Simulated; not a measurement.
`CC[SiH](F)[SiH3]` + H₂ → `CC[SiH2]F` + SiH₄ at 298.15 K and 1 bar (hydrogenolysis of the Si–Si bond).

Calculated with an electronic-structure code (gas phase, PBE0-D4/def2-TZVP geometries, no zero-point term in ΔE). CCSD(T)/CBS adds triple-zeta CCSD(T) − MP2 to the extrapolated MP2 energy (def2 sets, frozen cores). This one scheme is used for every species. One conformer a species, not always the lowest.

| species | CCSD(T)/CBS energy (Eh) | H − E (kJ/mol) | S (J/(mol·K)) |
| --- | --- | --- | --- |
| `CC[SiH](F)[SiH3]` | -759.53732 | 293.2 | 383.2 |
| H₂ | -1.17544 | 35.1 | 130.4 |
| `CC[SiH2]F` | -469.26003 | 242.2 | 319.4 |
| SiH₄ | -291.46306 | 92.1 | 204.8 |

H − E and S are ideal-gas, rigid-rotor, harmonic terms from PBE0-D4/def2-TZVP, for one conformer and one mirror image of each species. For small species the MP2-based limit differs from directly extrapolated CCSD(T) by up to some mEh (0.8 for H₂); such offsets cancel only in part. 1 Eh = 2625.50 kJ/mol, R = 8.31446 J/(mol·K).

Task: By hand: ΔE, ΔH, ΔS and ΔG.

Result: ΔE = (-469.26003) + (-291.46306) − (-759.53732) − (-1.17544) = -0.01033 Eh = -27.1 kJ/mol. Δ(H − E) = 242.2 + 92.1 − 293.2 − 35.1 = 6.0, so ΔH = -21.1 kJ/mol. ΔS = 319.4 + 204.8 − 383.2 − 130.4 = 10.6 J/(mol·K). ΔG = -21.1 − 298.15 × (10.6)/1000 = -24.3 kJ/mol.

Task: By hand: the equilibrium constant, and the temperature at which ΔG would vanish if ΔH and ΔS stayed fixed.

Result: log₁₀ K = −ΔG/(RT ln 10) = 4.3. ΔH and −TΔS have one sign here, so there is no such temperature.

The number of gas molecules stays the same, so ΔS is small and ΔH decides. A doubt of 5 kJ/mol in ΔE shifts log₁₀ K by 0.9 here. Other conformers and mirror images would add mixing entropy, several J/(mol·K) or more a flexible species. These are equilibria of isolated gas molecules and say nothing of rates. Largest T1 diagnostic: 0.011 (customary marks: 0.02 for closed shells, 0.045 for open ones).

ΔS is within the doubt of such terms, so its sign, and with it that verdict, could turn.

Wall-clock times of runs on species here (2 to 14 atoms): PBE0-D4/def2-TZVP relaxation (4 runs), 0.15 to 33 s each on 2 to 4 threads, plus one NVIDIA H100 GPU for one of the runs; PBE0-D4/def2-TZVP vibrational analysis (4 runs), 0.15 s to 4.4 min each on 2 to 4 threads, plus one NVIDIA H100 GPU for one of the runs. They ran on AMD EPYC 7R13 or Intel Xeon Platinum 8175M (where recorded). Some hosts and some GPUs were shared, and the program was a development build.
